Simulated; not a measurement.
Values are calculated unless marked as measured or tabulated.
Species: the radium ion Ra75+. Configuration: [Ne] 3s2 3p1. Code: a radial shooting solver on a logarithmic mesh with Libxc functionals. Model: scalar-relativistic Kohn-Sham, LB94 model potential, spin-polarised, spherical densities, finite nucleus; open shells are filled with parallel spins first (spin-orbit coupling, left out, can overturn this in heavy ions); Fermi nuclear charge, rms radius 5.7211 fm.

Normalised radial functions P(r) = r R(r), r in bohr:

r          2p up  2p down   3d up
0.001487  0.0647   0.0647  0.0003
0.002048  0.1083   0.1082  0.0007
0.00282   0.1804   0.1804  0.0016
0.003914  0.3024   0.3024  0.0038
0.00539   0.4949   0.4947  0.0089
0.007423  0.7951   0.7949  0.0204
0.01022   1.2428   1.2424  0.0465
0.01408   1.8654   1.8648  0.1035
0.01939   2.6423   2.6414  0.2224
0.0267    3.4503   3.4491  0.4546
0.03677   4.0254   4.0241  0.8663
0.05063   4.0212   4.0206  1.4978
0.06973   3.2442   3.2449  2.2632
0.0968    1.9162   1.9178  2.8479
0.1333    0.7599   0.7604  2.7528
0.1836    0.1725   0.1724  1.8746
0.2528    0.0181   0.0181  0.7852
0.3482    0.0007   0.0007  0.1678
0.4794    0.0000   0.0000  0.0142

2p up: eigenvalue -23053 eV, 0 radial nodes, <r> = 0.0555 bohr, 90 % of the charge inside 0.0904 bohr. 2p down: eigenvalue -23050 eV, 0 radial nodes, <r> = 0.0555 bohr, 90 % of the charge inside 0.0904 bohr. 3d up (empty): eigenvalue -9157.5 eV, 0 radial nodes, <r> = 0.130 bohr, 90 % of the charge inside 0.197 bohr.

Time and hardware: the calculation behind this needed 0.2 s of wall time on one thread (processor not recorded).
